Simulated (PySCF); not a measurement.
PySCF job for C6H10, SMILES C(C)C=C=CC, r2SCAN/def2-TZVP. The structure is a stationary point at PBE0-D3(BJ)/def2-SVP. The structure was generated by enumeration; whether it is a known compound was not checked. The values are those of a single conformer.

```python
import numpy as np
from pyscf import gto, scf, dft, lo
from pyscf.data import radii
from pyscf.prop.polarizability import rks as pol

mol = gto.M(
    atom='''
    C     2.53973631   -0.74011555    1.10216276
    C     1.84615074    0.46881735    0.54750873
    C     0.55389257    0.57893588    0.35339387
    C    -0.73713974    0.68373527    0.15095596
    C    -1.45285756    0.29547974   -1.11445146
    C    -2.48146114   -0.80736137   -0.89209535
    H     1.82530392   -1.54309305    1.33004727
    H     3.08601855   -0.49040799    2.02669632
    H     3.28276204   -1.13033630    0.38723658
    H     2.47802456    1.32989595    0.28769803
    H    -1.36069019    1.07011851    0.97054686
    H    -1.95861382    1.18848123   -1.52355623
    H    -0.71371763   -0.01717854   -1.86838449
    H    -2.00011436   -1.72776846   -0.52742599
    H    -3.01593003   -1.04818410   -1.82380950
    H    -3.23297013   -0.50847538   -0.14389579
    ''',
    basis='def2-TZVP',
    charge=0,
    spin=0,
    max_memory=1600,
    verbose=4,
)
mf = dft.RKS(mol, xc='r2scan').density_fit(auxbasis='def2-universal-jkfit')
mf.grids.level = 4
mf.conv_tol = 1e-10
mf.max_cycle = 100
mf.kernel()
mf.analyze()

# [left out here: the lines that compute and print the populations, bond orders and multipoles]
```

Log of the run:

```
PySCF version 2.14.0

[INPUT] verbose = 4
[INPUT] num. atoms = 16
[INPUT] num. electrons = 46
[INPUT] charge = 0
[INPUT] spin (= nelec alpha-beta = 2S) = 0
[INPUT] symmetry False subgroup None
[INPUT] Mole.unit = angstrom
[INPUT] Symbol           X                Y                Z      unit          X                Y                Z       unit  Magmom
[INPUT]  1 C      2.539736310000  -0.740115550000   1.102162760000 AA    4.799406054513  -1.398615690032   2.082785761095 Bohr   0.0
[INPUT]  2 C      1.846150740000   0.468817350000   0.547508730000 AA    3.488719283263   0.885936393944   1.034641550508 Bohr   0.0
[INPUT]  3 C      0.553892570000   0.578935880000   0.353393870000 AA    1.046705259731   1.094030256884   0.667817628400 Bohr   0.0
[INPUT]  4 C     -0.737139740000   0.683735270000   0.150955960000 AA   -1.392992224133   1.292072402006   0.285265421271 Bohr   0.0
[INPUT]  5 C     -1.452857560000   0.295479740000  -1.114451460000 AA   -2.745502886404   0.558375783958  -2.106008038522 Bohr   0.0
[INPUT]  6 C     -2.481461140000  -0.807361370000  -0.892095350000 AA   -4.689281943351  -1.525691872854  -1.685815888498 Bohr   0.0
[INPUT]  7 H      1.825303920000  -1.543093050000   1.330047270000 AA    3.449324502895  -2.916023249220   2.513425073025 Bohr   0.0
[INPUT]  8 H      3.086018550000  -0.490407990000   2.026696320000 AA    5.831729874827  -0.926736790398   3.829900982464 Bohr   0.0
[INPUT]  9 H      3.282762040000  -1.130336300000   0.387236580000 AA    6.203521187718  -2.136026035654   0.731771081613 Bohr   0.0
[INPUT] 10 H      2.478024560000   1.329895950000   0.287698030000 AA    4.682787748346   2.513139119668   0.543670483277 Bohr   0.0
[INPUT] 11 H     -1.360690190000   1.070118510000   0.970546860000 AA   -2.571331799482   2.022230904728   1.834067756457 Bohr   0.0
[INPUT] 12 H     -1.958613820000   1.188481230000  -1.523556230000 AA   -3.701243703588   2.245904028886  -2.879104010075 Bohr   0.0
[...]
pop of  0 C 3pz           0.00206
pop of  0 C 4px           0.00029
pop of  0 C 4py           0.00037
pop of  0 C 4pz           0.00022
pop of  0 C 3dxy          0.00118
pop of  0 C 3dyz          0.00081
pop of  0 C 3dz^2         0.00072
pop of  0 C 3dxz          0.00118
pop of  0 C 3dx2-y2       0.00038
pop of  0 C 4dxy          0.00024
pop of  0 C 4dyz          0.00011
pop of  0 C 4dz^2         0.00010
pop of  0 C 4dxz          0.00017
pop of  0 C 4dx2-y2       0.00020
pop of  0 C 4f-3          0.00015
pop of  0 C 4f-2          0.00084
pop of  0 C 4f-1          0.00008
pop of  0 C 4f+0          0.00009
pop of  0 C 4f+1          0.00070
pop of  0 C 4f+2          0.00005
pop of  0 C 4f+3          0.00040
pop of  1 C 1s            1.99991
pop of  1 C 2s            0.97807
pop of  1 C 3s            0.00365
pop of  1 C 4s            0.00074
pop of  1 C 5s            0.00013
pop of  1 C 2px           1.05040
pop of  1 C 2py           1.04703
pop of  1 C 2pz           1.05555
pop of  1 C 3px           0.00453
pop of  1 C 3py           0.00347
pop of  1 C 3pz           0.00412
pop of  1 C 4px           0.00160
pop of  1 C 4py           0.00037
pop of  1 C 4pz           0.00031
pop of  1 C 3dxy          0.00068
pop of  1 C 3dyz          0.00068
pop of  1 C 3dz^2         0.00139
pop of  1 C 3dxz          0.00080
pop of  1 C 3dx2-y2       0.00161
pop of  1 C 4dxy          0.00035
pop of  1 C 4dyz          0.00007
pop of  1 C 4dz^2         0.00006
pop of  1 C 4dxz          0.00017
pop of  1 C 4dx2-y2       0.00020
pop of  1 C 4f-3          0.00023
pop of  1 C 4f-2          0.00028
pop of  1 C 4f-1          0.00031
pop of  1 C 4f+0          0.00038
pop of  1 C 4f+1          0.00036
pop of  1 C 4f+2          0.00016
pop of  1 C 4f+3          0.00082
pop of  2 C 1s            1.99991
pop of  2 C 2s            0.96735
pop of  2 C 3s            0.00523
pop of  2 C 4s            0.00058
pop of  2 C 5s            0.00021
pop of  2 C 2px           1.07361
pop of  2 C 2py           0.97108
pop of  2 C 2pz           0.97650
pop of  2 C 3px           0.00456
pop of  2 C 3py           0.00414
pop of  2 C 3pz           0.00407
pop of  2 C 4px           0.00087
pop of  2 C 4py           0.00028
pop of  2 C 4pz           0.00029
pop of  2 C 3dxy          0.00069
pop of  2 C 3dyz          0.00005
pop of  2 C 3dz^2         0.00064
pop of  2 C 3dxz          0.00085
pop of  2 C 3dx2-y2       0.00188
pop of  2 C 4dxy          0.00033
pop of  2 C 4dyz          0.00002
pop of  2 C 4dz^2         0.00006
pop of  2 C 4dxz          0.00030
pop of  2 C 4dx2-y2       0.00010
pop of  2 C 4f-3          0.00058
pop of  2 C 4f-2          0.00005
pop of  2 C 4f-1          0.00004
pop of  2 C 4f+0          0.00032
pop of  2 C 4f+1          0.00095
pop of  2 C 4f+2          0.00055
pop of  2 C 4f+3          0.00172
pop of  3 C 1s            1.99991
pop of  3 C 2s            0.98369
pop of  3 C 3s            0.00352
pop of  3 C 4s            0.00073
pop of  3 C 5s            0.00013
pop of  3 C 2px           1.05093
pop of  3 C 2py           1.05973
pop of  3 C 2pz           1.04282
pop of  3 C 3px           0.00416
pop of  3 C 3py           0.00420
pop of  3 C 3pz           0.00343
pop of  3 C 4px           0.00163
pop of  3 C 4py           0.00036
pop of  3 C 4pz           0.00038
pop of  3 C 3dxy          0.00082
pop of  3 C 3dyz          0.00077
pop of  3 C 3dz^2         0.00094
pop of  3 C 3dxz          0.00068
pop of  3 C 3dx2-y2       0.00191
pop of  3 C 4dxy          0.00017
pop of  3 C 4dyz          0.00010
pop of  3 C 4dz^2         0.00017
pop of  3 C 4dxz          0.00036
pop of  3 C 4dx2-y2       0.00012
pop of  3 C 4f-3          0.00024
pop of  3 C 4f-2          0.00030
pop of  3 C 4f-1          0.00023
pop of  3 C 4f+0          0.00015
pop of  3 C 4f+1          0.00065
pop of  3 C 4f+2          0.00043
pop of  3 C 4f+3          0.00050
pop of  4 C 1s            1.99991
pop of  4 C 2s            1.01083
pop of  4 C 3s            0.00247
pop of  4 C 4s            0.00073
pop of  4 C 5s            0.00003
pop of  4 C 2px           1.05658
pop of  4 C 2py           1.05949
pop of  4 C 2pz           1.03413
pop of  4 C 3px           0.00284
pop of  4 C 3py           0.00231
pop of  4 C 3pz           0.00258
pop of  4 C 4px           0.00029
pop of  4 C 4py           0.00027
pop of  4 C 4pz           0.00046
pop of  4 C 3dxy          0.00121
pop of  4 C 3dyz          0.00065
pop of  4 C 3dz^2         0.00084
pop of  4 C 3dxz          0.00112
pop of  4 C 3dx2-y2       0.00040
pop of  4 C 4dxy          0.00016
pop of  4 C 4dyz          0.00022
pop of  4 C 4dz^2         0.00018
pop of  4 C 4dxz          0.00030
pop of  4 C 4dx2-y2       0.00021
pop of  4 C 4f-3          0.00011
pop of  4 C 4f-2          0.00067
pop of  4 C 4f-1          0.00005
pop of  4 C 4f+0          0.00015
pop of  4 C 4f+1          0.00061
pop of  4 C 4f+2          0.00006
pop of  4 C 4f+3          0.00041
pop of  5 C 1s            1.99991
pop of  5 C 2s            1.04286
pop of  5 C 3s            0.00227
pop of  5 C 4s            0.00102
pop of  5 C 5s            0.00003
pop of  5 C 2px           1.07818
pop of  5 C 2py           1.07263
pop of  5 C 2pz           1.12359
pop of  5 C 3px           0.00222
pop of  5 C 3py           0.00215
pop of  5 C 3pz           0.00202
pop of  5 C 4px           0.00030
pop of  5 C 4py           0.00029
pop of  5 C 4pz           0.00025
pop of  5 C 3dxy          0.00106
pop of  5 C 3dyz          0.00042
pop of  5 C 3dz^2         0.00070
pop of  5 C 3dxz          0.00105
pop of  5 C 3dx2-y2       0.00031
pop of  5 C 4dxy          0.00013
pop of  5 C 4dyz          0.00015
pop of  5 C 4dz^2         0.00008
pop of  5 C 4dxz          0.00031
pop of  5 C 4dx2-y2       0.00020
pop of  5 C 4f-3          0.00011
pop of  5 C 4f-2          0.00059
pop of  5 C 4f-1          0.00002
pop of  5 C 4f+0          0.00015
pop of  5 C 4f+1          0.00075
pop of  5 C 4f+2          0.00005
pop of  5 C 4f+3          0.00045
pop of  6 H 1s            0.86907
pop of  6 H 2s            0.00437
pop of  6 H 3s            0.00226
pop of  6 H 2px           0.00029
pop of  6 H 2py           0.00039
pop of  6 H 2pz           0.00009
pop of  7 H 1s            0.86973
pop of  7 H 2s            0.00416
pop of  7 H 3s            0.00221
pop of  7 H 2px           0.00023
pop of  7 H 2py           0.00014
pop of  7 H 2pz           0.00050
pop of  8 H 1s            0.86994
pop of  8 H 2s            0.00414
pop of  8 H 3s            0.00221
pop of  8 H 2px           0.00035
pop of  8 H 2py           0.00019
pop of  8 H 2pz           0.00033
pop of  9 H 1s            0.86151
pop of  9 H 2s            0.00526
pop of  9 H 3s            0.00252
pop of  9 H 2px           0.00029
pop of  9 H 2py           0.00057
pop of  9 H 2pz           0.00037
pop of  10 H 1s           0.86535
pop of  10 H 2s           0.00498
pop of  10 H 3s           0.00252
pop of  10 H 2px          0.00028
pop of  10 H 2py          0.00041
pop of  10 H 2pz          0.00055
pop of  11 H 1s           0.88054
pop of  11 H 2s           0.00410
pop of  11 H 3s           0.00221
pop of  11 H 2px          0.00021
pop of  11 H 2py          0.00052
pop of  11 H 2pz          0.00021
pop of  12 H 1s           0.87921
pop of  12 H 2s           0.00427
pop of  12 H 3s           0.00225
pop of  12 H 2px          0.00034
pop of  12 H 2py          0.00012
pop of  12 H 2pz          0.00037
pop of  13 H 1s           0.87977
pop of  13 H 2s           0.00401
pop of  13 H 3s           0.00217
pop of  13 H 2px          0.00017
pop of  13 H 2py          0.00048
pop of  13 H 2pz          0.00014
pop of  14 H 1s           0.87954
pop of  14 H 2s           0.00395
pop of  14 H 3s           0.00210
pop of  14 H 2px          0.00024
pop of  14 H 2py          0.00012
pop of  14 H 2pz          0.00046
pop of  15 H 1s           0.88414
pop of  15 H 2s           0.00378
pop of  15 H 3s           0.00208
pop of  15 H 2px          0.00038
pop of  15 H 2py          0.00010
pop of  15 H 2pz          0.00034
 [note: PySCF takes these on meta-Lowdin orbitals]
 ** Mulliken atomic charges  **
charge of    0C =     -0.33153
charge of    1C =     -0.15844
charge of    2C =     -0.01779
charge of    3C =     -0.16417
charge of    4C =     -0.18028
charge of    5C =     -0.33425
charge of    6H =      0.12352
charge of    7H =      0.12303
charge of    8H =      0.12284
charge of    9H =      0.12948
charge of   10H =      0.12592
charge of   11H =      0.11220
charge of   12H =      0.11343
charge of   13H =      0.11325
charge of   14H =      0.11360
charge of   15H =      0.10918
Dipole moment(X, Y, Z, Debye):  0.01281, -0.25735, -0.13774
Mulliken charges [-0.2577 -0.1932  0.0048 -0.2107 -0.062  -0.3261  0.1112  0.1083  0.1077
  0.1152  0.1154  0.0841  0.0926  0.1046  0.1059  0.0999] spin [0. 0. 0. 0. 0. 0. 0. 0. 0. 0. 0. 0. 0. 0. 0. 0.]
lowdin charges [-0.2857 -0.2053 -0.0732 -0.1785 -0.2729 -0.3068  0.1271  0.1263  0.126
  0.1516  0.1531  0.1398  0.1407  0.1203  0.1189  0.1186] spin [0. 0. 0. 0. 0. 0. 0. 0. 0. 0. 0. 0. 0. 0. 0. 0.]
meta_lowdin charges [-0.3315 -0.1584 -0.0178 -0.1642 -0.1803 -0.3342  0.1235  0.123   0.1228
  0.1295  0.1259  0.1122  0.1134  0.1133  0.1136  0.1092] spin [0. 0. 0. 0. 0. 0. 0. 0. 0. 0. 0. 0. 0. 0. 0. 0.]
IAO charges [-0.4204 -0.1918 -0.0082 -0.1952 -0.2454 -0.4197  0.1534  0.1519  0.1517
  0.1593  0.1553  0.1417  0.1437  0.1426  0.1429  0.1381] spin [0. 0. 0. 0. 0. 0. 0. 0. 0. 0. 0. 0. 0. 0. 0. 0.]
bond order C1-C2: Mayer 0.936, Wiberg (Lowdin) 1.299
bond order C1-C3: Mayer 0.008, Wiberg (Lowdin) 0.238
bond order C2-C3: Mayer 1.949, Wiberg (Lowdin) 2.032
bond order C2-C4: Mayer -0.015, Wiberg (Lowdin) 0.320
bond order C3-C4: Mayer 1.984, Wiberg (Lowdin) 2.027
bond order C3-C5: Mayer 0.022, Wiberg (Lowdin) 0.233
bond order C4-C5: Mayer 0.919, Wiberg (Lowdin) 1.217
bond order C4-C6: Mayer -0.001, Wiberg (Lowdin) 0.158
bond order C5-C6: Mayer 0.959, Wiberg (Lowdin) 1.289
bond order C1-H7: Mayer 0.981, Wiberg (Lowdin) 0.900
bond order C1-H8: Mayer 0.959, Wiberg (Lowdin) 0.893
bond order C1-H9: Mayer 0.959, Wiberg (Lowdin) 0.894
bond order C2-H10: Mayer 0.926, Wiberg (Lowdin) 0.807
bond order C3-H10: Mayer 0.012, Wiberg (Lowdin) 0.129
bond order C3-H11: Mayer 0.021, Wiberg (Lowdin) 0.127
bond order C4-H11: Mayer 0.921, Wiberg (Lowdin) 0.802
bond order C5-H12: Mayer 0.959, Wiberg (Lowdin) 0.834
bond order C5-H13: Mayer 0.969, Wiberg (Lowdin) 0.840
bond order C6-H14: Mayer 0.974, Wiberg (Lowdin) 0.907
bond order C6-H15: Mayer 0.970, Wiberg (Lowdin) 0.906
bond order C6-H16: Mayer 0.979, Wiberg (Lowdin) 0.906
dipole / D [ 0.0128 -0.2574 -0.1377] traceless quadrupole (Buckingham) / D A [[ 4.1097 -1.1434  1.4625]
 [-1.1434 -2.4773 -0.1548]
 [ 1.4625 -0.1548 -1.6324]]
ESP charges [-0.3166  0.0485 -0.1947 -0.2682  0.3008 -0.3319  0.1278  0.0935  0.0944
  0.0837  0.1569 -0.0264 -0.0082  0.0982  0.0659  0.0763]
Isotropic polarizability 79.7330336164
Polarizability anisotropy 50.4164034974
 [note: both in bohr^3. This anisotropy is formed from the diagonal elements alone, so it depends on the orientation; the off-diagonal elements (xy -2.93, xz 16.07, yz -0.94) make the rotationally invariant anisotropy larger]
```

The calculation finished and met its thresholds.
